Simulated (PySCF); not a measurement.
A series of related compounds: SMILES C1C(C)=CC[P@]1(C)=S, C$_{6}$H$_{11}$PS; `COC1=C(C)C[P@@](C)(=S)C1`, C$_{7}$H$_{13}$OPS; `CC1=C(F)C[P@](C)(=S)C1`, C$_{6}$H$_{10}$FPS; `CP1(=S)CC=CC1`, C$_{5}$H$_{9}$PS; SMILES CCC1=CC[P@@](C)(=S)C1, C$_{7}$H$_{13}$PS; SMILES CC1=C([SiH3])C[P@](C)(=S)C1, C$_{6}$H$_{13}$PSSi; SMILES C=CC1=C(C)C[P@](C)(=S)C1, C$_{8}$H$_{13}$PS; SMILES [P@]1(C)(=S)CC=C(F)C1, C$_{5}$H$_{8}$FPS; SMILES COC1=CC[P@@](C)(=S)C1, C$_{6}$H$_{11}$OPS.

[PySCF 2.14: geometry: GFN2-xTB; shieldings: GIAO PBE0/pcSseg-1; equivalent nuclei averaged; a single conformation; in vacuum; relativity neglected]

Scale: $^{33}$S (σref 503.73) against CS2; $^{31}$P (σref 318.38) vs H3PO4 (reference shieldings calculated alike).

(1) How does the $^{33}$S shift change along the series?

(2) How does the $^{31}$P shift change along the series?

## Answers

(1) 
```
                   compound                change  δ (ppm)  HOMO–LUMO gap (eV)
        CC1=CC[P@](C)(=S)C1                  base     -217                6.34
   COC1=C(C)C[P@@](C)(=S)C1    H replaced by OCH3     -216                6.77
     CC1=C(F)C[P@](C)(=S)C1       H replaced by F     -213                6.67
              CP1(=S)CC=CC1     CH3 replaced by H     -226                6.22
      CCC1=CC[P@@](C)(=S)C1  CH3 replaced by C2H5     -219                6.28
CC1=C([SiH3])C[P@](C)(=S)C1    H replaced by SiH3     -221                5.69
   C=CC1=C(C)C[P@](C)(=S)C1   H replaced by vinyl     -226                5.26
       C[P@@]1(=S)CC=C(F)C1     CH3 replaced by F     -205                6.53
      COC1=CC[P@@](C)(=S)C1  CH3 replaced by OCH3     -215                6.74
```

(2) 
```json
{"compound": "CC1=CC[P@](C)(=S)C1", "change": "base", "δ (ppm)": "48.1", "HOMO–LUMO gap (eV)": "6.34"}
{"compound": "COC1=C(C)C[P@@](C)(=S)C1", "change": "H replaced by OCH3", "δ (ppm)": "37.1", "HOMO–LUMO gap (eV)": "6.77"}
{"compound": "CC1=C(F)C[P@](C)(=S)C1", "change": "H replaced by F", "δ (ppm)": "32.2", "HOMO–LUMO gap (eV)": "6.67"}
{"compound": "CP1(=S)CC=CC1", "change": "CH3 replaced by H", "δ (ppm)": "46.2", "HOMO–LUMO gap (eV)": "6.22"}
{"compound": "CCC1=CC[P@@](C)(=S)C1", "change": "CH3 replaced by C2H5", "δ (ppm)": "49.0", "HOMO–LUMO gap (eV)": "6.28"}
{"compound": "CC1=C([SiH3])C[P@](C)(=S)C1", "change": "H replaced by SiH3", "δ (ppm)": "48.3", "HOMO–LUMO gap (eV)": "5.69"}
{"compound": "C=CC1=C(C)C[P@](C)(=S)C1", "change": "H replaced by vinyl", "δ (ppm)": "39.4", "HOMO–LUMO gap (eV)": "5.26"}
{"compound": "C[P@@]1(=S)CC=C(F)C1", "change": "CH3 replaced by F", "δ (ppm)": "39.9", "HOMO–LUMO gap (eV)": "6.53"}
{"compound": "COC1=CC[P@@](C)(=S)C1", "change": "CH3 replaced by OCH3", "δ (ppm)": "39.8", "HOMO–LUMO gap (eV)": "6.74"}
```

Run times: 9 timed runs behind this (PBE0/pcSseg-1 NMR shielding; inputs of 16 to 23 atoms) needed 25 s to 2.9 min of wall time each (median 64 s), on one thread of Arm Neoverse V1 (where recorded). Some hosts were shared, so the times are rough.
